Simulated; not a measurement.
Reactions of CH₇AlOSSi (`C[O][AlH][S][SiH3]`).

Calculated with an electronic-structure code (gas phase, PBE0-D4/def2-TZVP geometries, no zero-point term in ΔE). CCSD(T)/CBS is the MP2 limit (def2-TZVPP, def2-QZVPP) plus CCSD(T) − MP2 in def2-TZVPP, frozen cores. This one scheme is used for every species. DFT in def2-TZVPP. For Ge, Se outer-core shells are correlated without core-valence functions, which leaves a few kJ/mol of doubt a bond. Scalar relativity is left out up to krypton. Each species was taken in one conformer, which may not be the lowest. Close contacts that the SMILES don't draw, and that count in the energies: H···Al 2.00 Å in `N[SiH2][AlH][S][SiH3]`.

```csv
reaction,CCSD(T)/CBS(def2) (kJ/mol)
`C[O][AlH][S][SiH3]` + SiH₄ → `[SiH3][AlH][S][SiH3]` + CH₃OH,127
`C[O][AlH][S][SiH3]` + `[F][Ge]([F])([F])[SiH3]` → `[SiH3][AlH][S][SiH3]` + `C[O][Ge]([F])([F])[F]`,117
`C[O][AlH][S][SiH3]` + NH₃ → `C[O][AlH][NH2]` + `[SiH3]S`,33
`C[O][AlH][S][SiH3]` + `N[SiH2]C[SeH]` → `N[SiH2][AlH][S][SiH3]` + `COC[SeH]`,214
`C[O][AlH][S][SiH3]` + `CCS` → `C[O][AlH][SH]` + `CCS[SiH3]`,?
```

(1) Fill in the missing values. (Best estimate.)

Largest T1 diagnostic: 0.013, for `[F][Ge]([F])([F])[SiH3]`.

Results:

(1) The program gave: `C[O][AlH][S][SiH3]` + `CCS` → `C[O][AlH][SH]` + `CCS[SiH3]`: +5.9 kJ/mol.

Wall-clock times of runs on species here (4 to 13 atoms): PBE0-D4/def2-TZVPP single point (15 runs), 0.45 to 24 s each; PBE0-D4/def2-TZVP vibrational analysis (9 runs), 7.5 s to 6.6 min each. They ran on 2 to 4 threads of various AMD EPYC, Arm Neoverse and Intel Xeon processors (where recorded). Some hosts were shared, and the program was a development build.
